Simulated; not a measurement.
Consider the substitution at a C–O bond: `C[CH]([AlH2])OC=O` + H–F → `C[CH](F)[AlH2]` + `O=CO`.

Program: an electronic-structure code. Geometries: PBE0-D4/def2-TZVP. ΔE: electronic, gas phase. CBS: MP2 limit from def2 TZ/QZ plus the TZ coupled-cluster correction, frozen cores. This one scheme is used for every species. DFT in def2-TZVPP. Each species was taken in one conformer, which may not be the lowest. Close contacts that the SMILES don't draw, and that count in the energies: O···Al 2.06 Å in `C[CH]([AlH2])OC=O`.

**Question.** Is it downhill or uphill in electronic energy at CCSD(T)/CBS, and by how much? (Estimate.)

**Answer.** Computed: Uphill: ΔE = +0.26 eV.

**Question.** What do these levels give: PBE0-D4, ωB97M-V, HF/def2-TZVPP, MP2/def2-TZVPP, MP2/def2-QZVPP, MP2/CBS(def2)? (An estimate is asked.)

**Answer.** The program gave: PBE0-D4 0.14, ωB97M-V 0.14, HF/def2-TZVPP -0.05, MP2/def2-TZVPP 0.33, MP2/def2-QZVPP 0.34, MP2/CBS(def2) 0.34 eV.

Largest T1 diagnostic among the species: 0.016.

In def2-TZVPP, CCSD(T) changes the Hartree–Fock value by +0.30 eV (the triples alone add +0.05 eV) and MP2 changes it by +0.37 eV. The D4 term adds +0.12 eV with B3LYP and +0.07 eV with PBE0; it sums over pairs of atoms, weighted by their polarisabilities, and B3LYP, whose exchange is more repulsive, gets the larger term.

B3LYP here is the variant with VWN-RPA as its local correlation; programs differ in this.

Wall times of runs on species here (2 to 13 atoms): PBE0-D4/def2-TZVPP single point (4 runs), 0.15 to 3.3 s each on 2 to 4 threads; CCSD(T)/def2-QZVPP single point (2 runs), 0.75 s to 8 min each on 2 threads. They ran on various AMD EPYC, Arm Neoverse and Intel Xeon processors (where recorded). Some hosts were shared, so the times are rough. The program was a development build.
